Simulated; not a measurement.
Values are calculated unless marked as measured or tabulated.
Polarisability of the berkelium ion Bk+, [Rn] 5f9 7s1, at imaginary frequency. Code: a radial shooting solver on a logarithmic mesh with Libxc functionals. Model: scalar-relativistic Kohn-Sham, exchange-only LDA, spin-unpolarised, spherical densities, finite nucleus; Fermi nuclear charge, rms radius 5.82 fm (estimated from 0.836 A^(1/3) + 0.57 fm). Response by self-consistent Sternheimer equations with the Hartree and adiabatic exchange-only LDA kernel, the relativistic mass of each level held fixed and spin-orbit coupling left out.

w (hartree),alpha1(iw) (bohr^3)
0.00266,55.40
0.0143,55.05
0.0360,53.21
0.0697,48.11
0.118,39.17
0.186,28.75
0.280,19.98
0.413,13.90
0.605,9.873
0.892,6.967
1.35,4.647
2.12,2.777
3.59,1.399
6.94,0.5296
17.5,0.1178

Static values: alpha1 = 55.41 bohr^3 (8.211 angstrom^3; uncoupled 105.2). C6 = 512.1, triple-dipole C9 = 18720 atomic units. One-pole (London) frequency 4 C6 / (3 alpha1^2) = 0.222 hartree, against 0.316 for minus the highest occupied eigenvalue.

The run behind this needed 1.3 s of wall time on one thread (processor not recorded).
